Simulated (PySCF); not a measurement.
Ground-state electric properties of a mixed set of molecules.

All values: CAM-B3LYP/def2-SVPD (PySCF) at GFN2-xTB geometries, gas phase, one conformer each. Core orbitals are frozen in the response; Δα² is half the sum of the squared differences of the principal polarisabilities.

Problem. Rank by polarisability anisotropy Δα, lowest first.
A. `CC1=NC(F)=C(Cl)N1`
B. `[CH2:1]=[C:2]=[CH:3][n:4]1[cH:5][cH:6][cH:7][cH:8]1` with C2–C3–N4–C5 0°
C. `FC1=CCC=C1`
D. `[CH2:1]=[N:2][c:3]1[cH:4][cH:5][cH:6][cH:7][cH:8]1` with C1–N2–C3–C4 48° (N-methyleneaniline)
E. `[CH2:1]=[CH:2][c:3]1[cH:4][cH:5][n:6][cH:7][cH:8]1` with C1–C2–C3–C4 0°
F. `[H]/[N:8]=[CH:7]/[CH2:6][C:5]#[C:4][C:3]#[C:2][CH3:1]` with C5–C6–C7–N8 -129°

Solution. C (3.63 Å³), A (6.35 Å³), D (9.01 Å³), E (9.46 Å³), B (11.30 Å³), F (15.58 Å³).

Problem. Rank by dipole moment, lowest first.
A. `[CH2:1]=[CH:2][c:3]1[cH:4][cH:5][n:6][cH:7][cH:8]1` with C1–C2–C3–C4 0°
B. `[CH2:1]=[CH:2][c:3]1[cH:4][cH:5][cH:6][cH:7][n:8]1` with C1–C2–C3–C4 180° (2-vinylpyridine)
C. `Cc1nc(F)c(Cl)[nH]1`
D. `C1(=C(F)C)C=C1`
E. `[CH2:1]=[N:2][c:3]1[cH:4][cH:5][cH:6][cH:7][cH:8]1` with C1–N2–C3–C4 48°
F. `[H]/[N:8]=[CH:7]/[CH2:6][C:5]#[C:4][C:3]#[C:2][CH3:1]` with C5–C6–C7–N8 -129°

Solution. E (1.47 D), B (1.88 D), F (2.15 D), A (2.53 D), D (3.09 D), C (4.68 D).

Problem. Rank by mean static polarisability, lowest first.
A. `CC(F)=C1C=C1`
B. `CC1=NC(F)=C(Cl)N1`
C. `[H]/N=C/CC#CC#CC`
D. `c1ccn(c1)C=C=C`
E. `FC1=CCC=C1`
F. `N(=C)c1ccccc1`

Solution. E (8.16 Å³), A (8.70 Å³), B (10.96 Å³), F (13.20 Å³), D (13.79 Å³), C (14.82 Å³).

All values together:

```json
{"SMILES": "[H]/N=C/CC#CC#CC", "formula": "C7H7N", "μ (D)": "2.15", "HOMO (eV)": "-8.10", "LUMO (eV)": "0.52", "α (Å³)": "14.82", "Δα (Å³)": "15.58", "electrons": "56", "α per electron (Å³)": "0.265"}
{"SMILES": "C=C=Cn1cccc1", "formula": "C7H7N", "μ (D)": "1.43", "HOMO (eV)": "-7.53", "LUMO (eV)": "0.81", "α (Å³)": "13.79", "Δα (Å³)": "11.30", "electrons": "56", "α per electron (Å³)": "0.246"}
{"SMILES": "C=Nc1ccccc1", "formula": "C7H7N", "μ (D)": "1.47", "HOMO (eV)": "-7.81", "LUMO (eV)": "-0.05", "α (Å³)": "13.20", "Δα (Å³)": "9.01", "electrons": "56", "α per electron (Å³)": "0.236"}
{"SMILES": "FC1=CCC=C1", "formula": "C5H5F", "μ (D)": "2.13", "HOMO (eV)": "-7.87", "LUMO (eV)": "0.41", "α (Å³)": "8.16", "Δα (Å³)": "3.63", "electrons": "44", "α per electron (Å³)": "0.186"}
{"SMILES": "C=Cc1ccncc1", "formula": "C7H7N", "μ (D)": "2.53", "HOMO (eV)": "-8.51", "LUMO (eV)": "-0.57", "α (Å³)": "13.14", "Δα (Å³)": "9.46", "electrons": "56", "α per electron (Å³)": "0.235"}
{"SMILES": "Cc1nc(F)c(Cl)[nH]1", "formula": "C4H4ClFN2", "μ (D)": "4.68", "HOMO (eV)": "-7.84", "LUMO (eV)": "0.90", "α (Å³)": "10.96", "Δα (Å³)": "6.35", "electrons": "68", "α per electron (Å³)": "0.161"}
{"SMILES": "C=Cc1ccccn1", "formula": "C7H7N", "μ (D)": "1.88", "HOMO (eV)": "-8.02", "LUMO (eV)": "-0.30", "α (Å³)": "13.29", "Δα (Å³)": "9.90", "electrons": "56", "α per electron (Å³)": "0.237"}
{"SMILES": "CC(F)=C1C=C1", "formula": "C5H5F", "μ (D)": "3.09", "HOMO (eV)": "-7.11", "LUMO (eV)": "0.41", "α (Å³)": "8.70", "Δα (Å³)": "5.37", "electrons": "44", "α per electron (Å³)": "0.198"}
```

Conformers: `[H]/[N:8]=[CH:7]/[CH2:6][C:5]#[C:4][C:3]#[C:2][CH3:1]` with C5–C6–C7–N8 -129°; `[CH2:1]=[C:2]=[CH:3][n:4]1[cH:5][cH:6][cH:7][cH:8]1` with C2–C3–N4–C5 0°; `[CH2:1]=[N:2][c:3]1[cH:4][cH:5][cH:6][cH:7][cH:8]1` with C1–N2–C3–C4 48°; `[CH2:1]=[CH:2][c:3]1[cH:4][cH:5][n:6][cH:7][cH:8]1` with C1–C2–C3–C4 0°; `[CH2:1]=[CH:2][c:3]1[cH:4][cH:5][cH:6][cH:7][n:8]1` with C1–C2–C3–C4 180°.

Problem. How closely does the mean polarisability follow the number of electrons in this set?

Solution. The correlation coefficient is 0.55; α per electron runs from 0.161 to 0.265 Å³.

Run times: 8 timed runs behind this (TDDFT CAM-B3LYP/def2-SVPD; inputs of 11 to 15 atoms) needed 19 s to 2.1 min of wall time each (median 56 s), on one thread of Intel Xeon at 2.5 GHz (where recorded). Some hosts were shared, so the times are rough.
